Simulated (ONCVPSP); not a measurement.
## What one change does to a pseudopotential (plutonium (Pu), ONCV)

- Element: plutonium
- Generator: ONCVPSP 4.0.1
- Type: optimised norm-conserving Vanderbilt (ONCV)
- Functional: PBE
- Relativity: scalar-relativistic
- Frozen core: [Xe] 4f14 5d10
- Valence charge: 16
- Reference configuration: 5f6 6s2 6p6 7s0.5 (charge +1.5)
- Partial waves: 6s+7s: rc 2.00 bohr, ncon 3, nbas 6, qcut 5.1 1/bohr, 2 projectors; 6p: rc 2.15 bohr, ncon 3, nbas 6, qcut 5 1/bohr, 2 projectors, debl 0.5 Ha; d scattering state at 0.02 Ha: rc 1.70 bohr, ncon 4, nbas 8, qcut 6.4 1/bohr, 3 projectors, debl 2.7 Ha; 5f: rc 1.35 bohr, ncon 4, nbas 9, qcut 11.8 1/bohr, 2 projectors, debl 3.4 Ha
- Local potential: polynomial inside 1.20 bohr (lpopt 4, dvloc0 0 Ha)
- Core correction: Teter function, fcfact 5, rcfact 1.35

In the p channel the program set the typed energies aside and used -1.178, 0.250 Ha. In the d channel the program set the typed energies aside and used 0.050, 2.750, 5.450 Ha.

All-electron outer shells of the reference configuration (PBE, scalar-relativistic, ld1.x):

```csv
shell,level (eV),outermost node (bohr),outermost maximum (bohr)
6s,-58.71,0.75,1.29
6p,-32.07,0.85,1.56
7s,-11.71,1.68,3.22
5f,-11.56,0.42,0.99
```

Change: f: qcut 12.8.

Cutoffs: the cutoffs (Ha) at which the residual kinetic energy of the hardest occupied pseudo-wave falls to 1 and 0.1 mHa per electron; they do not see the model core or the augmentation charge, which bear on the density cutoff. Errors are all-electron minus pseudo energies relative to the spin-unpolarised reference configuration.

Task: Predict the effect on cutoff, ghosts and configuration errors.

Result: The potential gets harder (55 Ha and 62 Ha → 59 Ha and 67 Ha); both files keep a bound ghost (d, s); the errors of the 4 common tests hardly move. The waves are optimised to have the least kinetic energy above qcut, so the cutoff follows it (qcut²/2 in Ha).

```csv
quantity,base,changed
"cutoff, loose",55 Ha,59 Ha
"cutoff, tight",62 Ha,67 Ha
loose cutoff by channel,"s 11 Ha, p 9.2 Ha, f 55 Ha","s 11 Ha, p 9.2 Ha, f 59 Ha"
bound ghosts,"s, d","s, d"
GHOST(+) flags under 300 eV,p at 66.1 eV,p at 66.1 eV
"error for 5f6 6s2 6p6 7s2, meV [ΔE -11.48 eV]",+7.0,+6.9
"error for 5f6 6s2 6p6 7s1, meV [ΔE -5.15 eV]",+3.9,+3.9
"error for 5f6 6s2 6p6 7s0, meV [ΔE 6.57 eV]",-4.4,-4.4
"error for 5f6 6s2 6p6 6d1 7s1, meV [ΔE -8.92 eV]",-1.2,-1.3
s: phases at 2.02 bohr within 0.05 rad from the reference energy up to (Ha; the scan ends near 5),to the end of the scan,to the end of the scan
p: phases at 2.19 bohr within 0.05 rad from the reference energy up to (Ha; the scan ends near 5),1.7,1.7
d: phases at 1.72 bohr within 0.05 rad from the reference energy up to (Ha; the scan ends near 5),to the end of the scan,to the end of the scan
f: phases at 1.37 bohr within 0.05 rad from the reference energy up to (Ha; the scan ends near 5),to the end of the scan,to the end of the scan
"rms error of d²Exc/dni dnj with the model core, mHa",1.36,1.35
```

 A true bound ghost makes a file unfit for plane-wave use even where its test errors are small: the radial tests pick states by their node count and pass the ghost by.

The phases are scanned on a grid, which can step over a narrow ghost, so a range of agreement may be shorter than given.

The ONCVPSP run behind this took 5.5 s of wall time on one thread (processor not recorded).
